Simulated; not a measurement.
Reactions of C2H5N, SMILES `CC=N`.

Gas-phase electronic energies from the program, PBE0-D4/def2-TZVP geometries. CBS: MP2 limit from def2 TZ/QZ plus the TZ coupled-cluster correction, frozen cores. This one scheme is used for every species, atoms too. Double bonds are as drawn, so ΔE can hold a change between cis and trans. Functionals use def2-TZVPP. No spin–orbit coupling; open shells (•) take unrestricted orbitals. Spin–orbit coupling would lower the free atoms: a little for C. Bonds to Br are less sure, by a few kJ/mol each and by 10 to 20 or more in all where they break to atoms, as the def2 sets lack core-valence functions. Scalar relativity is left out up to krypton. Each species was taken in one conformer, which may not be the lowest.

| reaction | B2PLYP (kcal/mol) | PBE-D4 (kcal/mol) | r2SCAN-D4 (kcal/mol) | MP2/CBS(def2) (kcal/mol) |
| --- | --- | --- | --- | --- |
| `CC=N` + `OCS` → `N=CSCO` + CH₄ | -7.9 | -10.8 | -10.8 | -8.8 |
| `CC=N` + `N[SiH2]C=O` → `CN[SiH2]C=O` + `C=N` | 15.1 | 15.4 | 16.4 | 15.9 |
| `CC=N` + `F/C=C/Br` → `C/C(Br)=C\F` + `C=N` | 1.2 | 1.3 | 1.3 | -0.2 |
| `CC=N` → 2 C• + 5 H• + N• | 734.7 | 759.4 | 738.2 | 745.8 |
| `CC=N` → `[CH2]` (triplet) + `C=N` | 107.8 | 112.0 | 105.3 | 112.8 |
| `CC=N` + HCl → `N=CCl` + CH₄ | 1.9 | 0.4 | 0.8 | 2.5 |

Problem. Give the CCSD(T)/CBS values in the same order. (An estimate is asked.)

Solution. The calculation gave: -7.2, 15.0, 0.3, 738.4, 109.5, 3.4 kcal/mol.

Largest T1 diagnostic: 0.014, for `N[SiH2]C=O`.

Wall times of runs on species here (2 to 12 atoms): PBE-D4/def2-TZVPP single point (12 runs), 0.25 to 2.8 s each; r2SCAN-D4/def2-TZVPP single point (12 runs), 0.6 to 5.5 s each; CCSD(T)/def2-TZVPP single point (12 runs), 0.25 s to 3.1 min each; PBE0-D4/def2-TZVP vibrational analysis (11 runs), 1.5 s to 2.5 min each. They ran on 2 to 4 threads of various AMD EPYC, Arm Neoverse and Intel Xeon processors (where recorded). Some hosts were shared, and the program was a development build.
